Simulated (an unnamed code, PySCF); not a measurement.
Gas-phase reaction R1 + 2 R2 → P1, each structure at its B3LYP-D3(BJ)/def2-TZVP stationary point, reached from a drawn start (curvature not checked).
R1, O2Os (SMILES [O]=[Os]=[O]) (charge 0, multiplicity 3):
```xyz
3

Os     0.003     0.004    -0.450
O      1.554    -0.006     0.235
O     -1.556     0.002     0.216
```
P1, H4O4Os (SMILES [OH][Os]([OH])([OH])[OH]) (charge 0, multiplicity 3):
```xyz
9

Os     0.000     0.000     0.001
O      1.327     1.402     0.002
H      2.247     1.132     0.105
O      1.259    -1.359     0.225
H      0.895    -2.257     0.267
O     -1.259     1.359    -0.226
H     -0.895     2.257    -0.269
O     -1.327    -1.402     0.000
H     -2.247    -1.133    -0.106
```
R2, H2O (SMILES O) (charge 0, multiplicity 1):
```xyz
3

O      0.000     0.000     0.390
H      0.000     0.765    -0.195
H      0.000    -0.765    -0.195
```

| level | reaction energy (kcal/mol) | cost |
|---|---|---|
| HF/def2-TZVPP | -53.66 | - |
| PBE/def2-TZVPP | -40.41 | ×1 |
| PBE-D3(BJ)/def2-TZVPP | -42.89 | ×1 |
| revPBE/def2-TZVPP | -29.81 | ×1 |
| revPBE-D3(BJ)/def2-TZVPP | -35.66 | ×1 |
| B97M-V/def2-TZVPP | -48.43 | ×3 |
| PBE0/def2-TZVPP | -45.42 | ×1 |
| BHLYP-D4/def2-TZVPP | -54.99 | ×2 |
| CAM-B3LYP/def2-TZVPP | -49.98 | ×2 |
| CAM-B3LYP-D3(BJ)/def2-TZVPP | -52.16 | ×2 |
| B2PLYP-D3(BJ)/def2-TZVPP | -33.41 | ×3 |
| MP2/def2-TZVPP | -51.09 | - |
| SCS-MP2/def2-QZVPP | -54.64 | - |
| CCSD(T)/def2-TZVPP | -44.87 | ×100* |

P less R. No zero-point or thermal terms; singlets are restricted closed shells; open shells are unrestricted; no spin–orbit coupling. One arrangement of each flexible species, with no search for the lowest. The spin states of the d-block species are the ones drawn and need not be the lowest.

Frozen-core correlation throughout.

Doubts at one or more of the structures used: a spin-contaminated determinant (HF/def2-TZVPP, MP2/def2-TZVPP, SCS-MP2/def2-QZVPP, CCSD(T)/def2-TZVPP); T1 above 0.05 (CCSD(T)/def2-TZVPP); a doubt about the state reached (CCSD(T)/def2-TZVPP).

Codes used: unnamed code; PySCF for the D3/D4 terms. No computed number here is a measurement. Elements past Kr take the def2 small-core potentials, without spin–orbit coupling.

Costs are rough ratios of core time to PBE/def2-TZVPP (about 50 s over the structures, on one shared machine); a dash marks a level with no comparable run of its own. A star marks coupled-cluster runs past 200 virtual orbitals, where the program's memory plan changes under this machine's limit, so their costs aren't comparable with smaller runs.
